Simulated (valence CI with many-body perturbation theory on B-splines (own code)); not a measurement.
Values are calculated unless marked as measured or tabulated.
From CI to CI+MBPT in Fr82+

Method: relativistic CI+MBPT: three valence electrons over a frozen Dirac-Fock core [He], a basis of 11 s, 11 p, 9 d, 7 f, 5 g, 2 h, 1 i functions for each j, with the one-electron correlation potential Σ1, the two-electron term Σ2, the three-electron term Σ3, Breit, model QED; selected CI, second order for the rest (own B-spline code, finite nucleus).

The last digits are not significant, and no measured levels were compared; by estimate large intervals hold to a few tenths of a per cent, small ones and those within an open d or f shell to about a per cent.

Each rung adds one term. CI alone is the Dirac-Coulomb CI over the frozen core; QED comes last and gives the full result, which names the levels. Energies are above (2s^2 2p1/2) J=1/2 on the same rung, in eV.

Levels are named by their leading jj configuration (3d3/2^4 stands for four electrons in 3d with j = 3/2), which in mixed levels can hold well under half, so a name can repeat and another be missing. Letters in brackets count levels of one name in rising energy.

```tsv
Level	CI alone	+ Σ1	+ Σ2	+ Σ3	+ Breit	Full
(2s 2p1/2^2) J=1/2	362	361	361	361	397	364
(2s^2 2p3/2) J=3/2	3153	3154	3154	3154	3114	3116
(2s 2p1/2 2p3/2) J=3/2 [a]	3413	3412	3412	3412	3406	3375
(2s 2p1/2 2p3/2) J=5/2	3474	3474	3474	3474	3449	3418
(2s 2p1/2 2p3/2) J=1/2	3550	3550	3550	3550	3544	3513
(2s 2p1/2 2p3/2) J=3/2 [b]	3560	3560	3560	3560	3545	3514
(2p1/2^2 2p3/2) J=3/2	3927	3927	3926	3926	3950	3887
(2s 2p3/2^2) J=5/2	6594	6594	6594	6594	6537	6509
(2s 2p3/2^2) J=1/2	6713	6713	6713	6713	6675	6647
(2s 2p3/2^2) J=3/2	6725	6725	6725	6725	6676	6647
(2p1/2 2p3/2^2) J=3/2	7018	7018	7018	7017	7001	6940
(2p1/2 2p3/2^2) J=5/2	7057	7057	7056	7056	7023	6961
(2p1/2 2p3/2^2) J=1/2	7109	7109	7109	7108	7097	7036
(2p3/2^3) J=3/2	10225	10225	10224	10224	10169	10110
(2s^2 3s) J=1/2	15727	15728	15728	15728	15677	15683
(2s^2 3p1/2) J=1/2	15845	15846	15846	15846	15804	15800
(2s 2p1/2 3s) J=1/2 [a]	15974	15974	15974	15974	15953	15928
(2s 2p1/2 3s) J=3/2	16016	16016	16016	16016	15986	15960
(2s 2p1/2 3s) J=1/2 [b]	16053	16053	16053	16053	16028	16002
```

Task: How does the ionisation energy move along the ladder, and which term matters most?

Result: CI alone 27645, + Σ1 27646, + Σ2 27646, + Σ3 27646, + Breit 27586, + QED 27582 eV. The largest step is Breit, -60 eV. NIST lists 27590 ± 170 eV (theoretical).

Run time: the calculation behind this took 78 s (wall time) on one thread of Intel Xeon 6975P-C (Granite Rapids). The host was shared, so the time is rough.
